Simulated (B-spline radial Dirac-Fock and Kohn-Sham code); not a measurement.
How the binding energies of Db⁶⁵⁺ add up

System: Db⁶⁵⁺, configuration [Kr] 4d4 (predicted ground configuration); nuclear rms radius 5.9599 fm (A = 268).

Input of the calculation (task.json; shells as n, l, electrons):

```json
{"items": [{
  "Z": 105,
  "q": 65,
  "cfg": [[1, 0, 2], [2, 0, 2], [2, 1, 6], [3, 0, 2], [3, 1, 6], [3, 2, 10], [4, 0, 2], [4, 1, 6], [4, 2, 4]],
  "A": 268,
  "rrms": 5.9599,
  "do": ["binding"]
}]}
```

Launch: `python xray_run.py task.json out`

Method: Dirac-Fock (average of configuration) total-energy differences with a finite nucleus, the Breit interaction including its frequency dependence, and self-energy and vacuum-polarisation corrections. Computed with a B-spline atomic structure program. No correlation. Energies are counted from the vacuum level.

All terms are in eV, carry their sign (relaxation lowers the binding energy) and add up to the binding energy; ⟨r⟩ is the mean radius of the orbital in the initial state.

```tsv
subshell	−ε (Koopmans)	relaxation	Breit	self-energy	vacuum polarisation	binding energy	⟨r⟩ (bohr)
K (1s)	166002.9	-77.58	-775.19	-600.48	186.06	164735.7	0.011
L1 (2s)	36089.2	-30.93	-106.04	-108.86	33.46	35876.9	0.045
L2 (2p1/2)	35088.7	-37.61	-174.04	-18.35	6.51	34865.2	0.036
L3 (2p3/2)	27501.5	-28.71	-82.42	-10.16	-0.89	27379.3	0.048
M1 (3s)	12357.6	-8.14	-24.17	-26.13	8.21	12307.4	0.118
M2 (3p1/2)	11906.2	-9.46	-38.90	-5.20	1.80	11854.5	0.110
M3 (3p3/2)	10032.5	-6.89	-17.96	-3.08	-0.28	10004.3	0.130
M4 (3d3/2)	9358.8	-9.29	-16.59	1.32	-0.32	9333.9	0.112
M5 (3d5/2)	9013.2	-8.35	-11.37	0.50	-0.29	8993.7	0.117
N1 (4s)	5767.5	-1.28	-8.05	-8.60	2.72	5752.3	0.239
N2 (4p1/2)	5551.2	-1.48	-12.54	-1.69	0.61	5536.1	0.234
N3 (4p3/2)	4923.7	-1.07	-5.69	-1.05	-0.10	4915.8	0.264
N4,5 (4d)	4555.8	-1.18	-4.01	0.23	-0.10	4550.7	0.259
```

For the deepest level, K (1s), the Breit terms make up -0.471 % of the binding energy, QED -0.252 % and orbital relaxation -0.047 %.

Going to the tabulated ground configuration of the next ion removes an electron from N4,5 (4d), computed at 4550.7 eV. NIST lists 4620 ± 30 eV as the ionisation energy of this species (theoretical), +69.26 eV from the computed value. Where a p, d or f shell is open in either ion the computed value averages over both j values and all terms, while the table refers to the lowest levels; that difference holds spin-orbit splitting (largest in heavy or highly charged ions), term energies where several electrons share open shells, and correlation, and it can reach 10 % or more.
